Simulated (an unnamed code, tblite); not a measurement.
Cost and result up the ladder for Ti(NEt2)F3 (C₄H₁₀F₃NTi) (19 atoms). The state is a singlet with charge 0. Geometry: r2SCAN-D4/def2-SVP.

Cartesian coordinates in Å:
```
Ti -1.4340 -0.2179 -1.6997
N -0.1701 -0.0172 -0.3696
C 1.2798 -0.0748 -0.4866
C 1.9549 1.2852 -0.3281
C -0.7555 0.1605 0.9571
C -0.7399 -1.1109 1.8001
H 1.5218 -0.4936 -1.4781
H 1.6830 -0.7894 0.2578
H 1.5941 1.9890 -1.0943
H 1.7588 1.7280 0.6610
H 3.0461 1.1846 -0.4367
H -0.2439 0.9918 1.4798
H -1.8004 0.5044 0.8283
H -1.3051 -1.9072 1.2917
H 0.2865 -1.4696 1.9741
H -1.2020 -0.9278 2.7826
F -2.4366 1.2320 -1.7326
F -2.4711 -1.5597 -1.2119
F -0.5663 -0.5076 -3.1949
```

The unnamed code on 4 threads of Arm Neoverse V2 on a shared host; xTB runs through tblite. Times are rough, summed over both states, and most runs start from the orbitals of an earlier one. PBE0-D4/def2-TZVP serves as the yardstick here, not as an exact answer. The other state is a triplet.

The xTB rows come from tblite.

xTB has no spin-polarisation term.

```json
{"level": "GFN2-xTB", "functions": "51", "wall time": "-"}
{"level": "GFN1-xTB", "functions": "61", "wall time": "-"}
{"level": "PBE-D4/def2-TZVP", "functions": "353", "wall time": "22 s"}
{"level": "r2SCAN-D4/def2-TZVP (with forces)", "functions": "353", "wall time": "58 s"}
{"level": "PBE0-D4/def2-TZVP", "functions": "353", "wall time": "63 s"}
```

**Question.** Estimate what each level gives for the vertical triplet (eV).

**Answer.** 
```json
{"level": "GFN2-xTB", "vertical triplet (eV)": "3.78", "difference from PBE0-D4/def2-TZVP (eV)": "0.62"}
{"level": "GFN1-xTB", "vertical triplet (eV)": "2.70", "difference from PBE0-D4/def2-TZVP (eV)": "-0.46"}
{"level": "PBE-D4/def2-TZVP", "vertical triplet (eV)": "3.69", "difference from PBE0-D4/def2-TZVP (eV)": "0.53"}
{"level": "r2SCAN-D4/def2-TZVP (with forces)", "vertical triplet (eV)": "3.48", "difference from PBE0-D4/def2-TZVP (eV)": "0.32"}
{"level": "PBE0-D4/def2-TZVP", "vertical triplet (eV)": "3.16", "difference from PBE0-D4/def2-TZVP (eV)": "0.00"}
```
